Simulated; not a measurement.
Q: These are the eigenvalues of the occupied orbitals of an atom or ion with whole-number occupations (hartree). Calculated with a radial shooting solver on a logarithmic mesh with Libxc functionals: Dirac Kohn-Sham, PBE, spin-unpolarised, spherical densities, point nucleus.

orbital  eigenvalue
1s1/2     -6743.068
2s1/2     -1357.925
2p1/2     -1314.237
2p3/2     -952.8698
3s1/2     -361.4077
3p1/2     -342.0981
3p3/2     -255.0451
3d3/2     -227.7916
3d5/2     -212.6657
4s1/2     -101.8682
4p1/2     -92.85158
4p3/2     -68.24082
4d3/2     -55.06686
4d5/2     -51.04006
4f5/2     -33.72986
4f7/2     -32.55477
5s1/2     -25.71078
5p1/2     -21.80886
5p3/2     -14.88336
5d3/2      -9.44232
5d5/2      -8.45798
6s1/2      -4.34292
6p1/2      -3.00642
5f5/2      -2.11701
5f7/2      -1.92044
6p3/2      -1.65842
7s1/2      -0.29838
6d3/2      -0.26382
6d5/2      -0.17596

Which element is it, and in what charge state? The configuration may be excited.

A: Z = 110, darmstadtium, charge 0: Ds in [Ar] 3d(3/2: 4, 5/2: 6) 4s2 4p6 4d10 4f14 5s2 5p6 5d10 5f14 6s2 6p6 6d9 7s1. The list shows which subshells hold electrons but not how many an open one holds; the 1s level, -6743.1 hartree, gives Z - s = 116.1 by -(Z - s)^2/2, which with screening and relativity narrows Z to a few neighbours, and the depths of the outer levels then fix element, charge and occupations together.

Time and hardware: the run behind this took 0.31 s on one thread (processor not recorded).
